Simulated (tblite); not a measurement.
C3H8F2Si2 (charge -1 and doublet state).
Numbering: `[CH2-:1][C:2]([SiH2:3][SiH3:4])[CH:5]([F:6])[F:7]` (hydrogens: H8, H9 on C1; H10, H11 on Si3; H12, H13, H14 on Si4; H15 on C5)

Cartesian coordinates in Å at the GFN2-xTB level; atoms count from 1:
```xyz
15
C3H8F2Si2 angstrom
C     -0.8787    1.3628   -0.7583
C     -0.8746    0.1551   -0.0453
Si     0.5937   -0.6254    0.7236
Si     2.4834   -0.0314   -0.4106
C     -2.1905   -0.3757    0.3039
F     -2.5730   -0.1932    1.6488
F     -2.3232   -1.7454    0.1658
H      0.0481    1.8307   -1.0419
H     -1.7840    1.7477   -1.2048
H      0.9392   -0.3635    2.1852
H      0.3883   -2.1002    0.8232
H      3.5751   -1.0102   -0.2022
H      2.4245    0.0613   -1.8776
H      3.1829    1.2251   -0.0531
H     -3.0158    0.0703   -0.2787
```

Calculated harmonic vibrations of the isolated species, GFN2-xTB (tblite), most abundant isotopes, no scaling. Errors from tens to a few hundred cm⁻¹ against measured bands are possible. Modes of hydrogen on silicon can be 10 to 20 % off. One conformer, not necessarily the lowest. Open shells enter through the occupations alone, without spin polarisation, and single modes of such species can be off by tens of per cent.

Harmonic wavenumbers (cm⁻¹): 36.1, 45.7, 69.8, 111.3, 160.2, 173.4, 307.7, 325.1, 369.8, 394.1, 404.0, 419.5, 452.5, 477.9, 493.4, 523.6, 580.3, 652.3, 716.2, 760.4, 839.2, 854.3, 878.7, 911.7, 935.7, 974.1, 1215.2, 1249.4, 1279.8, 1370.5, 1477.6, 1668.9, 1962.6, 2030.4, 2067.0, 2152.3, 2827.0, 3030.9, 3090.5.

A = 3320, B = 860.1, C = 789.2 MHz; mass 138.013 u (most abundant isotopes); point group C1, symmetry number 1; spin multiplicity 2.

Problem. What is the zero-point energy?

Solution. ½Σν̃ = 19145 cm⁻¹ = 229.02 kJ/mol.

Problem. Give the ideal-gas entropy at 350 K and 1 bar in the rigid-rotor, harmonic-oscillator model (classical rotation).

Solution. Translation 173.64, rotation 124.78, vibration 168.24, spin (R ln 2) 5.76: S = 472.4 J/(mol K).

Problem. And Cp and H(350 K) − H(0)?

Solution. Cp = 190.09 J/(mol K), of which vibrations give 156.83 (their classical limit is 39 R = 324.3); H(350 K) − H(0) = 41.19 kJ/mol without the zero-point energy, 29.55 from vibrations.

Problem. Blend soft modes into free rotors: weight 1/[1 + (100 cm⁻¹/ν̃)⁴] for the oscillator and the rest for a rotor with moment μB/(μ + B), μ = h/(8π²ν), B = 10⁻⁴⁴ kg m². What vibrational entropy results?

Solution. 149.93 J/(mol K) in place of 168.24, which changes −T·S at 350 K by +6.41 kJ/mol.

Problem. What must be added to the electronic energy to get the Gibbs energy at 350 K and 1 bar?

Solution. ZPE + [H(350 K) − H(0)] − T·S = 229.02 + 41.19 − 165.35 = 104.86 kJ/mol.

Problem. How do the functions run with temperature in this model?

Solution. 
```
 T (K)  S (J/(mol K))  Cp (J/(mol K))  H − H(0) (kJ/mol)  G − H(0) (kJ/mol)  ln q(vib)
    50          260.5            61.3               2.32             -10.71       0.95
   100          309.8            83.5               5.94             -25.04       2.55
298.15          443.4           172.6              31.78            -100.41       8.56
373.15          484.8           197.2              45.67            -135.24      10.75
   500          547.3           229.6              72.85            -200.80      14.29
   750          649.1           271.8             135.98            -350.85      20.63
  1000          731.1           297.5             207.38            -523.71      26.20
```

q(vib) and H(0) count from the zero-point level.

Hindered rotation and anharmonicity are outside this model. Other conformers, if any are populated, would add a mixing term that is left out. The structure is chiral; the term R ln 2 for an equal mix with its mirror image is left out.

The GFN2-xTB harmonic vibrations run behind this (15 atoms in its input) took 0.45 s (wall time) on one thread of Arm Neoverse V2. The host was shared with other jobs, which can slow a run.
